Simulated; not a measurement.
All-electron atom: the thulium ion Tm2+ in [Xe] 4f13.

Calculated with a radial shooting solver on a logarithmic mesh with Libxc functionals: Dirac Kohn-Sham, PBE, spin-unpolarised, spherical densities, point nucleus; open shells are shared between the two j in proportion to 2j + 1.

Energy parts (hartree):
total: -13581.4810
kinetic: 15042.0447
electron-nucleus: -33633.4977
Hartree: 5296.5690
exchange-correlation: -286.5970

Orbitals (lengths in bohr, moments of r in powers of bohr; r(90%) holds 90 % of the orbital's charge):
\begin{tabular}{lrrrr}
orbital & occ. & eigenvalue (hartree) & r(90%) & <r> \\ \hline
1s1/2 & 2 & -2176.805 & 0.0363 & 0.02001 \\
2s1/2 & 2 & -367.4790 & 0.131 & 0.08429 \\
2p1/2 & 2 & -350.2543 & 0.116 & 0.07008 \\
2p3/2 & 4 & -314.2299 & 0.126 & 0.07746 \\
3s1/2 & 2 & -82.99391 & 0.324 & 0.2205 \\
3p1/2 & 2 & -75.42252 & 0.316 & 0.2103 \\
3p3/2 & 4 & -67.81536 & 0.335 & 0.2241 \\
3d3/2 & 4 & -54.91457 & 0.307 & 0.1973 \\
3d5/2 & 6 & -53.25224 & 0.313 & 0.2016 \\
4s1/2 & 2 & -16.77348 & 0.716 & 0.4978 \\
4p1/2 & 2 & -13.72992 & 0.737 & 0.5062 \\
4p3/2 & 4 & -12.01366 & 0.784 & 0.5382 \\
4d3/2 & 4 & -7.01105 & 0.851 & 0.5652 \\
4d5/2 & 6 & -6.69894 & 0.868 & 0.5766 \\
5s1/2 & 2 & -2.49479 & 1.78 & 1.230 \\
5p1/2 & 2 & -1.67409 & 2.04 & 1.387 \\
5p3/2 & 4 & -1.46272 & 2.21 & 1.497 \\
4f5/2 & 5.57143 & -0.66898 & 1.38 & 0.7892 \\
4f7/2 & 7.42857 & -0.62491 & 1.43 & 0.8091 \\
\end{tabular}

The highest occupied level is 4f7/2 at -17.005 eV. The density falls to 0.001 e/bohr^3 at r = 3.33 bohr. For comparison, the ionisation energy in NIST's Atomic Spectra Database is 23.66 eV (semi-empirical). In exact Kohn-Sham theory the highest level is minus the ionisation energy, but local and semilocal functionals leave it too shallow, through self-interaction and a potential that decays too fast; potentials with the right tail come closer. Summed over all electrons, <r^2> = 36.66 bohr^2, which gives a Langevin (diamagnetic) susceptibility term of -29 x 10^-6 cm^3/mol.

Beside tabulated values, note that spin-unpolarised runs miss the spin-polarisation part of the exchange energy of open shells.

Timing: the calculation behind this took 0.19 s of wall time on one thread (processor not recorded).
